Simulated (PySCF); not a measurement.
**The 13-electron isoelectronic series, non-relativistic**

Calculated with PySCF 2.14 from differences of total energies of unrestricted determinants, without spin-orbit coupling. Each ion has its own even-tempered basis scaled to its charge (16s10p4d4f for the first); frozen: 1s2. Ionisation energies in eV, correlation energies of the ion in mhartree.

```tsv
ion	configuration	UHF	MP2 (outer shells)	CCSD (outer shells)	CCSD(T) (outer shells)	LDA	PBE	PBE0	E_corr MP2	E_corr CCSD(T)	NIST (with spin-orbit, Breit and QED)
Pu(81+)	[Ne] 3s2 3p1 (2P)	10750.2	10749.8	10749.1	10749.1	10752.7	10754.9	10754.1	-552.2	-631.1	12260 ± 160 (t)
Cf(85+)	[Ne] 3s2 3p1 (2P)	11795.1	11794.7	11793.9	11793.9	11797.5	11800.0	11799.0	-562.7	-645.7	13660 ± 220 (t)
Fm(87+)	[Ne] 3s2 3p1 (2P)	12335.6	12335.0	12334.2	12334.2	12338.0	12340.5	12339.6	-563.2	-647.1	14400 ± 250 (t)
No(89+)	[Ne] 3s2 3p1 (2P)	12888.2	12887.6	12886.8	12886.8	12890.7	12893.3	12892.3	-563.9	-648.9	15200 ± 300 (t)
Rf(91+)	[Ne] 3s2 3p1 (2P)	13452.9	13452.2	13451.2	13451.2	13455.4	13458.0	13457.0	-565.2	-651.5	16000 ± 300 (t)
Sg(93+)	[Ne] 3s2 3p1 (2P)	14029.7	14029.2	14028.3	14028.3	14032.2	14035.0	14034.0	-574.9	-664.2	16800 ± 400 (t)
Hs(95+)	[Ne] 3s2 3p1 (2P)	14618.8	14618.1	14617.2	14617.2	14621.3	14624.1	14623.1	-576.2	-666.7	17700 ± 400 (t)
Ds(97+)	[Ne] 3s2 3p1 (2P)	15219.7	15218.9	15217.9	15217.9	15222.2	15225.1	15224.0	-577.9	-669.9	18600 ± 400 (t)
```

(1) Interpolate the row of Cm(83+).

Each ion has its own basis, so a series isn't perfectly smooth.

NIST values marked (s) are semi-empirical, (t) theoretical. Open shells are high-spin determinants of the terms that Hund's rules give.

All relativistic terms are absent from the calculated values; where these lie close to NIST, scalar and spin-orbit shifts of opposite sign can cancel.

Answers

(1) configuration [Ne] 3s2 3p1 (2P); UHF 11266.5; MP2 (outer shells) 11266.0; CCSD (outer shells) 11265.2; CCSD(T) (outer shells) 11265.2; LDA 11269.0; PBE 11271.3; PBE0 11270.4; E_corr MP2 -552.4; E_corr CCSD(T) -632.2; NIST (with spin-orbit, Breit and QED) 12950 ± 190 (t).
